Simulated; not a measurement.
Sc4+, 17 electrons, occupied as [He] 2s2 2p5 3s2 3p5 3d1 (not the ground configuration). Calculated with a radial shooting solver on a logarithmic mesh with Libxc functionals: scalar-relativistic Kohn-Sham, SOGGA, spin-polarised, spherical densities, point nucleus; open shells are filled with parallel spins first.

Normalised radial functions P(r) = r R(r), r in bohr:

r	3s down	3p down	3d down
0.005839	0.1152	0.0039	0.0000
0.007543	0.1430	0.0063	0.0000
0.009744	0.1754	0.0102	0.0001
0.01259	0.2118	0.0164	0.0001
0.01626	0.2508	0.0261	0.0003
0.021	0.2888	0.0413	0.0006
0.02713	0.3200	0.0643	0.0013
0.03505	0.3354	0.0985	0.0026
0.04527	0.3226	0.1473	0.0052
0.05848	0.2672	0.2138	0.0103
0.07554	0.1561	0.2985	0.0199
0.09758	-0.0149	0.3959	0.0374
0.126	-0.2309	0.4902	0.0682
0.1641	-0.4528	0.5526	0.1215
0.212	-0.5871	0.5346	0.2028
0.2739	-0.5486	0.3931	0.3199
0.3538	-0.2779	0.1053	0.4720
0.457	0.1923	-0.2972	0.6448
0.5903	0.7109	-0.7140	0.8072
0.7625	1.0626	-1.0023	0.9146
0.985	1.0929	-1.0467	0.9186
1.272	0.8303	-0.8463	0.8008
1.644	0.4636	-0.5248	0.5903
2.123	0.1836	-0.2416	0.3562
2.743	0.0478	-0.0769	0.1650
3.543	0.0073	-0.0153	0.0538
4.576	0.0006	-0.0017	0.0112
5.911	0.0000	-0.0001	0.0013
7.636	0.0000	0.0000	0.0001

3s down: eigenvalue -109.06 eV, 2 radial nodes at r = 0.0957, 0.415 bohr, <r> = 1.00 bohr, 90 % of the charge inside 1.49 bohr. 3p down: eigenvalue -86.680 eV, 1 radial node at r = 0.380 bohr, <r> = 1.05 bohr, 90 % of the charge inside 1.59 bohr. 3d down (empty): eigenvalue -52.385 eV, 0 radial nodes, <r> = 1.14 bohr, 90 % of the charge inside 1.84 bohr.

The run behind this took 0.19 s (wall time) on one thread (processor not recorded).
